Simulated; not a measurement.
Gas-phase electronic energies from the program, PBE0-D4/def2-TZVP geometries. CBS: MP2 limit from def2 TZ/QZ plus the TZ coupled-cluster correction, frozen cores. This one scheme is used for every species. Functionals use def2-TZVPP. HSE06 is defined as in plane-wave codes. Each species was taken in one conformer, which may not be the lowest.

Reaction (cleavage of the Si–Si bond): `F[SiH](F)[Si](F)(F)F` + CH₃SH → `CS[Si](F)(F)F` + `F[SiH2]F`

```json
{"level": "ωB97M-V", "ΔE (kJ/mol)": "-92.8", "difference from CCSD(T)/CBS": "-1.6"}
{"level": "PBE", "ΔE (kJ/mol)": "-74.4", "difference from CCSD(T)/CBS": "16.8"}
{"level": "r2SCANh", "ΔE (kJ/mol)": "-91.0", "difference from CCSD(T)/CBS": "0.2"}
{"level": "HSE06", "ΔE (kJ/mol)": "-81.6", "difference from CCSD(T)/CBS": "9.6"}
{"level": "CAM-B3LYP", "ΔE (kJ/mol)": "-83.2", "difference from CCSD(T)/CBS": "8.0"}
{"level": "LC-ωPBE", "ΔE (kJ/mol)": "-82.5", "difference from CCSD(T)/CBS": "8.7"}
{"level": "HF/def2-SVP", "ΔE (kJ/mol)": "-93.7", "difference from CCSD(T)/CBS": "-2.5"}
{"level": "HF/def2-TZVPP", "ΔE (kJ/mol)": "-92.0", "difference from CCSD(T)/CBS": "-0.8"}
{"level": "CCSD(T)/def2-TZVPP", "ΔE (kJ/mol)": "-90.0", "difference from CCSD(T)/CBS": "1.2"}
{"level": "CCSD/CBS(def2)", "ΔE (kJ/mol)": "-90.2", "difference from CCSD(T)/CBS": "1.0"}
{"level": "CCSD(T)/CBS", "ΔE (kJ/mol)": "-91.2", "difference from CCSD(T)/CBS": "0"}
```

Task: What do rigid-rotor, harmonic-oscillator terms from PBE0-D4/def2-TZVP frequencies (298.15 K, 1 bar) make of the CCSD(T)/CBS value? (An estimate is asked.)

Result: The calculation gave: ΔZPE = +2.3 kJ/mol, ΔH = -90.6 kJ/mol, ΔS = -14 J/(mol·K), ΔG = -86.3 kJ/mol. Modes under 50 cm⁻¹ make the entropy rough.

Largest T1 diagnostic among the species: 0.013.

From BLYP to BHLYP (50 % exact exchange), in def2-TZVPP and without D4, ΔE moves by −13.8 kJ/mol. Leaving LDA and LC-ωPBE aside and taking each functional with its dispersion term where it has one, the values, not all of them listed here, spread over 16.9 kJ/mol, from r2SCAN0-D4 to PBE-D4. LDA lies −5.2 kJ/mol from PBE without D4.

CCSD(T)/CBS has its own doubt, a few kJ/mol and more with outer-core shells, so smaller differences from it don't rank the levels.

Wall times of runs on species here (5 to 9 atoms): LC-wPBE/def2-TZVPP single point (3 runs), 0.4 to 3.9 s each; PBE0-D4/def2-TZVPP single point (4 runs), 0.35 to 5 s each; CCSD(T)/def2-SVP single point (4 runs), 0.2 to 10 s each; B97M-V/def2-TZVPP single point (4 runs), 0.9 to 12 s each; PBE0-D4/def2-TZVP relaxation (4 runs), 2.6 to 37 s each; CCSD(T)/def2-TZVPP single point (4 runs), 1.4 s to 4.3 min each. They ran on 4 threads of various AMD EPYC, Arm Neoverse and Intel Xeon processors. The hosts were shared, so the times are rough. The program was a development build.
